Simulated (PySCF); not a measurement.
Compound: C2H5BF2N2.
Atom-mapped SMILES: `[N:1]#[C:2][C:3]([F:4])([F:5])[BH2-:6][NH3+:7]` (hydrogens: H8, H9 on B6; H10, H11, H12 on N7)

Structure used (PBE0-D3(BJ)/def2-SVP), in Å, numbered top down from 1:
```xyz
12
C2H5BF2N2 angstrom
N      3.354   -0.234   -0.413
C      2.249   -0.374   -0.106
C      0.823   -0.499    0.240
F      0.705   -0.462    1.610
F      0.406   -1.762   -0.116
B     -0.133    0.615   -0.437
N     -1.585    0.189    0.125
H     -0.161    0.514   -1.649
H      0.109    1.734   -0.025
H     -2.319    0.813   -0.210
H     -1.809   -0.766   -0.164
H     -1.583    0.207    1.148
```

Jobs on this species (12 atoms, 54 electrons) with PySCF (density fitting). Hardware of each: one thread, Intel Xeon 6975P-C (x86_64), no GPU, on a shared host. Other jobs ran on the host; a repeat could differ by tens of per cent or more. Peak memory is the resident size of the whole Python process, interpreter and libraries included.

```json
{"level and settings": "delta-SCF UKS PBE, pcX-2 on the ionised atom, pcseg-1 elsewhere, spin-free X2C", "work": "ΔSCF core ionisation, 6 holes", "basis functions": "154", "SCF cycles": "?", "wall time": "?", "peak memory": "?"}
{"level and settings": "PBE0-D3(BJ)/def2-SVP, grid level 1", "work": "geometry optimisation from a GFN2-xTB start shaken at random", "basis functions": "123", "SCF cycles": "64", "wall time": "32 s", "peak memory": "0.52 GiB"}
{"level and settings": "delta-SCF UKS SCAN, pcX-2 on the ionised atom, pcseg-1 elsewhere, non-relativistic", "work": "ΔSCF core ionisation, 6 holes", "basis functions": "154", "SCF cycles": "113", "wall time": "26 s", "peak memory": "0.55 GiB"}
{"level and settings": "delta-SCF UKS SCAN, pcX-1 on the ionised atom, pcseg-1 elsewhere, spin-free X2C", "work": "ΔSCF core ionisation, 6 holes", "basis functions": "133", "SCF cycles": "111", "wall time": "22 s", "peak memory": "0.55 GiB"}
{"level and settings": "delta-SCF UKS SCAN, pcX-2 on the ionised atom, pcseg-1 elsewhere, spin-free X2C", "work": "ΔSCF core ionisation, 6 holes", "basis functions": "154", "SCF cycles": "113", "wall time": "27 s", "peak memory": "0.54 GiB"}
{"level and settings": "delta-SCF UKS SCAN, def2-TZVP on the ionised atom, pcseg-1 elsewhere, spin-free X2C", "work": "ΔSCF core ionisation, 6 holes", "basis functions": "140", "SCF cycles": "111", "wall time": "25 s", "peak memory": "0.55 GiB"}
{"level and settings": "delta-SCF UKS HF, pcX-2 on the ionised atom, pcseg-1 elsewhere, spin-free X2C", "work": "ΔSCF core ionisation, 6 holes", "basis functions": "154", "SCF cycles": "106", "wall time": "20 s", "peak memory": "0.55 GiB"}
{"level and settings": "delta-SCF UKS B3LYP, pcX-2 on the ionised atom, pcseg-1 elsewhere, spin-free X2C", "work": "ΔSCF core ionisation, 6 holes", "basis functions": "154", "SCF cycles": "100", "wall time": "31 s", "peak memory": "0.68 GiB"}
{"level and settings": "delta-SCF UKS PBE0, pcX-2 on the ionised atom, pcseg-1 elsewhere, spin-free X2C", "work": "ΔSCF core ionisation, 6 holes", "basis functions": "154", "SCF cycles": "97", "wall time": "30 s", "peak memory": "0.60 GiB"}
```

Task: Fill in the missing figures.

Result: 
- delta-SCF UKS PBE, pcX-2 on the ionised atom, pcseg-1 elsewhere, spin-free X2C; ΔSCF core ionisation, 6 holes: 18 s, 0.55 GiB, 110 SCF cycles

Task: What do all jobs in the table cost together?

Result: About 3.9 min; the longest takes about 14 % of that, and about 1.8 times as long as the shortest.
